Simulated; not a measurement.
An input meant for B9N10H28⁺, a nanocrystal cut from zinc blende BN (hydrogen-capped) (charge 1, singlet).

```yaml
crystal:
  periodic: [false, false, false]
  atoms:
    - {symbol: N, position_ang: [-2.196428, -0.430208, -1.621430]}
    - {symbol: N, position_ang: [-0.446238, -0.445036, -3.419664]}
    - {symbol: N, position_ang: [-0.426563, -2.196292, -1.622537]}
    - {symbol: N, position_ang: [-0.354344, -0.355176, 0.167817]}
    - {symbol: N, position_ang: [1.390258, -0.372820, -1.625725]}
    - {symbol: N, position_ang: [-0.452356, -0.455812, 3.853507]}
    - {symbol: N, position_ang: [1.372563, -0.393392, 2.064061]}
    - {symbol: N, position_ang: [-0.376822, 1.390496, -1.624609]}
    - {symbol: N, position_ang: [1.403950, 1.406836, 0.191672]}
    - {symbol: N, position_ang: [-0.394994, 1.370413, 2.065213]}
    - {symbol: B, position_ang: [-1.375491, -1.376788, -2.568577]}
    - {symbol: B, position_ang: [-1.298997, 0.549166, -0.711119]}
    - {symbol: B, position_ang: [-1.365031, 0.534603, 3.021715]}
    - {symbol: B, position_ang: [0.530628, 0.533386, -2.556990]}
    - {symbol: B, position_ang: [0.551465, -1.297344, -0.712281]}
    - {symbol: B, position_ang: [0.536912, 0.537358, 1.116743]}
    - {symbol: B, position_ang: [2.373651, 0.525626, -0.713072]}
    - {symbol: B, position_ang: [0.539455, -1.365830, 3.020490]}
    - {symbol: B, position_ang: [0.520081, 2.375239, -0.711879]}
    - {symbol: H, position_ang: [-2.850050, 0.140607, -2.167033]}
    - {symbol: H, position_ang: [-2.822544, -0.975084, -1.019069]}
    - {symbol: H, position_ang: [-1.003032, 0.129163, -4.060860]}
    - {symbol: H, position_ang: [0.128773, -1.000254, -4.061494]}
    - {symbol: H, position_ang: [-0.969734, -2.823936, -1.020225]}
    - {symbol: H, position_ang: [0.145288, -2.848356, -2.168919]}
    - {symbol: H, position_ang: [-0.916412, -0.918865, 0.820005]}
    - {symbol: H, position_ang: [2.053168, -0.919581, -2.181164]}
    - {symbol: H, position_ang: [-1.084203, -1.089330, 4.351420]}
    - {symbol: H, position_ang: [0.036951, 0.034070, 4.609440]}
    - {symbol: H, position_ang: [1.982297, -0.971172, 1.472323]}
    - {symbol: H, position_ang: [2.038066, 0.161966, 2.612120]}
    - {symbol: H, position_ang: [-0.925324, 2.052589, -2.179300]}
    - {symbol: H, position_ang: [2.021747, 2.025592, 0.724453]}
    - {symbol: H, position_ang: [-0.974457, 1.979246, 1.474194]}
    - {symbol: H, position_ang: [0.159255, 2.036792, 2.613328]}
    - {symbol: H, position_ang: [-2.087087, -2.089497, -3.247728]}
    - {symbol: H, position_ang: [-2.067432, 1.221999, -0.050946]}
    - {symbol: H, position_ang: [-2.110185, -0.135610, 2.317717]}
    - {symbol: H, position_ang: [-1.964658, 1.298078, 3.754070]}
    - {symbol: H, position_ang: [1.183314, 1.187979, -3.340228]}
    - {symbol: H, position_ang: [1.226353, -2.064719, -0.052972]}
    - {symbol: H, position_ang: [3.047870, -0.235655, -0.023807]}
    - {symbol: H, position_ang: [3.059510, 1.235444, -1.418280]}
    - {symbol: H, position_ang: [1.604705, -1.664320, 3.751927]}
    - {symbol: H, position_ang: [1.304705, -1.964320, 3.751927]}
    - {symbol: H, position_ang: [-0.242225, 3.047369, -0.021699]}
    - {symbol: H, position_ang: [1.227981, 3.063076, -1.417076]}
basis:
  gaussian: {orbitals: def2-mTZVP, fitting: {mean_field: def2-universal-jkfit}, nuclear_model: gaussian}
total_charge: 1
hamiltonian: {xc: {name: wB97M-V}}
accuracy: high
scf: {omitted_lower_state_checks: [starts]}
```

```sh
$ dft run in.yaml --threads 2 --pin off --events-out ev --progress --plain --max-ram 22528MiB --backend cuda --devices 0, --max-vram 18GiB
```

Shortened log:

```
Functional definition: wB97M-V
  name "wB97M-V"
  cite "Mardirossian & Head-Gordon, J. Chem. Phys. 144, 214110 (2016) doi:10.1063/1.4952647"
  cite "Becke, J. Chem. Phys. 107, 8554 (1997) doi:10.1063/1.475007"
  cite "Vydrov & Van Voorhis, J. Chem. Phys. 133, 244103 (2010) doi:10.1063/1.3521275"
  # Of w^i u^j: cxij and so on, Table III.
  parameter omega = 0.3/bohr
  parameter cx = 0.15
  parameter cx01 = 1.007
  parameter cx10 = 0.259
  parameter css00 = 0.443
  parameter css04 = -1.437
  parameter css10 = -4.535
  parameter css20 = -3.390
  parameter css43 = 4.278
  parameter cos00 = 1.000
  parameter cos10 = 1.358
  parameter cos20 = 2.924
  parameter cos21 = -8.812
  parameter cos60 = -1.390
  parameter cos61 = 9.142
  parameter b = 6.0
  parameter c = 0.01
  gx(w, u) = 1 - cx + cx01*u + cx10*w
  gss(w, u) = css00 + css04*u^4 + css10*w + css20*w^2 + css43*w^4*u^3
  gos(w, u) = cos00 + cos10*w + (cos20 + cos21*u)*w^2 + (cos60 + cos61*u)*w^6
  exchange = spin_sum(e_x_unif_sr(omega)*gx(b97_w, b97_u_x)) + cx*exact_x_sr(omega) + exact_x_lr(omega)
  correlation = spin_sum(e_c_pw_mod_same_spin*gss(b97_w, b97_u_same))
      + integral(e_c_pw_mod_opposite_spin*gos(b97_w_opposite, b97_u_opposite)) + vv10(b, c)
these checks for a lower state are left out or cut short: starts
1949 factors; integrals over basis functions are off by at most 4.0e-1 eV
1949 factors; integrals over basis functions are off by at most 4.1e-8 eV
mean field evaluation 1: about -21408.7310 eV, gradient 1.3e2 eV
mean field evaluation 2: about -21407.6454 eV, gradient 1.4e2 eV
mean field evaluation 4: about -21443.7702 eV, gradient 6.3e0 eV
mean field evaluation 8: about -21443.8778 eV, gradient 1.4e-1 eV
mean field evaluation 16: about -21443.8781 eV, gradient 3.8e-4 eV
mean field -21443.87812369 eV, -788.0479858631 hartree, gradient 5.2e-8 eV, S^2 0.000000; 0 other end points of the search recorded, 0 dependent functions left out
reference -21443.87813370 eV, -788.0479862309 hartree; 71, 71 occupied and 374, 374 virtual orbitals, 1949 factors
Total energy: -21443.87813370 eV, -788.0479862309 hartree
Checks for a lower state left out: starts
```

In this input one atom was put on top of another. Self-consistency was reached. The result belongs to that input, not to the species as meant.

Timing: the calculation behind this (47 atoms in its input) took 36 s of wall time on one NVIDIA H100 GPU, with 2 threads of AMD EPYC 7R13. The host and GPU were shared, so the time is rough. The program was a development build.
